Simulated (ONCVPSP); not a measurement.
**Before and after: ONCV potential for uranium**

- Element: uranium (U)
- Generator: ONCVPSP 4.0.1
- Type: optimised norm-conserving Vanderbilt (ONCV)
- Functional: LDA (Perdew-Wang 92)
- Relativity: fully relativistic
- Frozen core: [Xe] 4f14 5d10
- Valence charge: 14
- Reference configuration: 5f3 6s2 6p6 6d1 7s2
- Partial waves: 6s+7s: rc 2.30 bohr, ncon 5, nbas 10, qcut 4.5 1/bohr, 2 projectors; 6p: rc 2.85 bohr, ncon 3, nbas 7, qcut 4.6 1/bohr, 1 projector; 6d: rc 2.55 bohr, ncon 4, nbas 8, qcut 4.5 1/bohr, 2 projectors, debl 1.4 Ha; 5f: rc 1.65 bohr, ncon 3, nbas 7, qcut 11.6 1/bohr, 2 projectors, debl 1.5 Ha
- Local potential: polynomial inside 1.55 bohr (lpopt 5, dvloc0 6 Ha)
- Core correction: Teter function, fcfact 3, rcfact 1.2

Open shells are filled in proportion to 2j + 1.

Change: all radii but the core radius scaled by about 0.81 (s 1.86, p 2.32, d 2.08, f 1.34 bohr); local potential polynomial inside 1.26 bohr (lpopt 5, dvloc0 6 Ha).

Cutoffs: the cutoffs (Ha) at which the residual kinetic energy of the hardest occupied pseudo-wave falls to 1 and 0.1 mHa per electron; they do not see the model core or the augmentation charge, which bear on the density cutoff. Errors are all-electron minus pseudo energies relative to the spin-unpolarised reference configuration.

Problem. How do hardness, ghosts and transferability respond?

Solution. The potential gets harder (45 Ha and 51 Ha → 51 Ha and 82 Ha); a bound ghost appears in p, s, which as a rule spoils a file; of the 3 tests that both files solve, the error grows in 3 and shrinks in 0 by more than 15 % and 0.3 meV (median size 0.8 → 3.6 meV). A smaller radius makes the pseudo-wave follow the all-electron one further in, where it bends more sharply, so more plane waves are needed. That the errors move this way runs against the usual rule that smaller radii transfer better.

| quantity | base | changed |
| --- | --- | --- |
| cutoff, loose | 45 Ha | 51 Ha |
| cutoff, tight | 51 Ha | 82 Ha |
| loose cutoff by channel | s 9.1 Ha, p 6.2 Ha, d 4.7 Ha, f 45 Ha | s 41 Ha, p 7.5 Ha, d 4.9 Ha, f 51 Ha |
| bound ghosts | none | s, p3/2 |
| GHOST(+) flags under 300 eV | none | none |
| tests with a reliable result | 3 of 4 | 3 of 4 |
| error for 5f3 6s2 6p6 6d1 7s1, meV [ΔE 6.93 eV] | 0.0 | -3.6 |
| error for 5f3 6s2 6p6 6d1 7s0, meV [ΔE 19.27 eV] | -0.8 | -3.1 |
| error for 5f2 6s2 6p6 6d2 7s2, meV [ΔE 1.97 eV] | +38 | +59 |
| rms error of d²Exc/dni dnj with the model core, mHa | 4.98 | 5.02 |

 A true bound ghost makes a file unfit for plane-wave use even where its test errors are small: the radial tests pick states by their node count and pass the ghost by.

Of two timed runs behind this, the shorter needed 9.7 s of wall time and the longer 10 s, on one thread (processor not recorded).
